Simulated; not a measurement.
C3H5FOSi, SMILES FC[Si@@H](O)C#C.

Geometry optimised at PBE0-D3(BJ)/def2-SVP. The structure was generated by enumeration; whether it is a known compound was not checked. Other conformers were not sampled.

Two levels are set side by side: PBE/def2-TZVPD and CAM-B3LYP/def2-TZVPD. Energy differences of separate SCF runs at the same geometry; the states with an electron removed or added have multiplicity 2 and 2. Differences are taken from unrounded values.

```csv
quantity,CAM-B3LYP
vertical ionisation energy (eV),10.47
vertical singlet–triplet gap (eV),5.00
```

What does PBE give, and how far is it from CAM-B3LYP? (The exact figures need the calculation; the answer reports its results.)


```csv
quantity,PBE,PBE minus CAM-B3LYP
vertical ionisation energy (eV),9.69,-0.78
vertical singlet–triplet gap (eV),4.85,-0.15
```
